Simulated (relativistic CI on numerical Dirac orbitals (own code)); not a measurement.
**Pa³⁺: M4,5 absorption edge**

Computed with this model: Dirac-Coulomb-Breit CI, orbitals from a KLI potential per configuration, a model potential for QED, multiplet model of core-to-valence dipole absorption, unscaled Slater integrals; configurations [Rn] 5f2 → [Ar] 3d9 4s2 4p6 4d10 4f14 5s2 5p6 5d10 5f3 6s2 6p6; 80 K; Lorentzian 3 eV and Gaussian 0.5 eV FWHM. Energies are those of the free ion, without screening or charge transfer. The branching ratio is the share of the lower-energy edge in the whole absorption, uncertain by about 0.02 where the edges overlap. S is read from ⟨S²⟩ = S(S + 1).

free ion: ground-state S = 0.95, centroid 3494.40 eV, branching ratio 0.691. Peaks (eV, height): 3443.5 (100), 3608.5 (36).

The statistical ratio of this edge is 3/5 = 0.600. Values above it arise where the holes sit mainly in the j = l + 1/2 valence subshell or the ground state has high spin; values below it where core-valence Coulomb terms move weight to the upper edge, as in nearly empty shells. At deep edges of heavy elements the radial integrals of the two core levels differ, which raises the baseline.

Strongest unbroadened transitions for free ion:

```csv
Energy (eV),Relative strength
3442.70,19.1
3442.88,16.5
3442.96,14.0
3443.21,45.0
3443.59,100.0
3443.67,19.9
3443.72,11.0
3443.93,24.6
3444.03,14.7
3444.66,10.3
3606.88,18.1
3607.36,17.3
3607.65,27.9
3608.46,14.9
3608.94,19.4
3609.36,12.0
3609.76,12.1
3610.27,11.2
```
